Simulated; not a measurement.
A run on C$_{2}$H$_{8}$GaNO$_{2}$, SMILES `C[N](C)[Ga]([OH])[OH]` with other settings.

```yaml
crystal:
  periodic: [false, false, false]
  atoms:
    - {symbol: C, position_ang: [-0.407385, -1.395386, 1.072363]}
    - {symbol: N, position_ang: [-0.131547, -0.112199, 0.271443]}
    - {symbol: C, position_ang: [1.505495, -0.551698, 0.367322]}
    - {symbol: Ga, position_ang: [-0.563631, 1.524789, -0.512280]}
    - {symbol: O, position_ang: [0.828705, 2.160794, -1.331040]}
    - {symbol: O, position_ang: [-2.189599, 1.565266, -0.969783]}
    - {symbol: H, position_ang: [-0.495456, -1.389653, 1.871129]}
    - {symbol: H, position_ang: [-0.299119, -2.280014, 0.490181]}
    - {symbol: H, position_ang: [-1.574590, -0.935001, 0.833896]}
    - {symbol: H, position_ang: [2.103854, 0.133834, -0.323134]}
    - {symbol: H, position_ang: [2.140825, -1.530720, 0.203523]}
    - {symbol: H, position_ang: [1.992163, -0.709932, 1.425908]}
    - {symbol: H, position_ang: [0.132202, 3.179495, -2.149849]}
    - {symbol: H, position_ang: [-3.001776, 0.732641, -0.386669]}
basis:
  gaussian: {orbitals: def2-mTZVP}
magnetization: {spin_polarized: true, initial_magnetization: 2}
hamiltonian: {xc: {name: PBE0-DH}}
```

```sh
$ dft run in.yaml --threads 4 --pin off --events-out ev --progress --plain --max-ram 11315MiB
```

It prints (some lines left out):

```
Functional definition: PBE0-DH
1547 factors; integrals over basis functions are off by at most 1.1e-3 eV
mean field evaluation 1: about -60118.1478 eV, gradient 5.7e1 eV
mean field evaluation 2: about -60118.2247 eV, gradient 5.7e1 eV
mean field evaluation 4: about -60129.8632 eV, gradient 1.8e1 eV
mean field evaluation 8: about -60131.3522 eV, gradient 1.0e0 eV
mean field evaluation 16: about -60131.4188 eV, gradient 1.1e-1 eV
mean field evaluation 32: about -60131.4195 eV, gradient 5.6e-4 eV
mean field -60131.45877183 eV, -2209.7903512981 hartree, gradient 2.9e-6 eV, S^2 2.018198; 9 other end points of the search recorded, 0 dependent functions left out
14 core orbitals not correlated: weight in the atoms' cores, before any rotation towards them, 1.000 or more for the frozen orbitals, at most 0.000 for the correlated occupied ones
reference -60131.45879745 eV, -2209.7903522395 hartree; 24, 22 occupied and 127, 129 virtual orbitals, 1547 factors
second order -36.42674568 eV of doubles, -0.00000000 eV of singles
Total energy: -60136.01214066 eV, -2209.9576845161 hartree
```

It took 29 s on 4 threads of an Arm Neoverse V1 on a shared host, with 0.65 GiB of host memory at the peak.
